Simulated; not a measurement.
Species: C$_{2}$H$_{4}$O$_{2}$Si, SMILES `C=[SiH]C(=O)O` (charge 0, multiplicity 1).

Q: Give a relaxed geometry from the program with PBE0-D3(BJ)/def2-TZVP.

A: This is not unique; one that fits is the end point of this relaxation (other conformers can exist; outside a Z-matrix the atoms follow the SMILES, hydrogens last).
Bonded distances (Å): C1–Si2 1.698, C1–H6 1.084, C1–H7 1.084, Si2–C3 1.902, Si2–H8 1.474, C3–O4 1.203, C3–O5 1.341, O5–H9 0.971. Bond angles (°): Si2–C1–H6 121.3, Si2–C1–H7 122.7, H6–C1–H7 116.0, C1–Si2–C3 122.8, C1–Si2–H8 125.9, C3–Si2–H8 111.4, Si2–C3–O4 122.4, Si2–C3–O5 114.3, O4–C3–O5 123.3, C3–O5–H9 107.1.
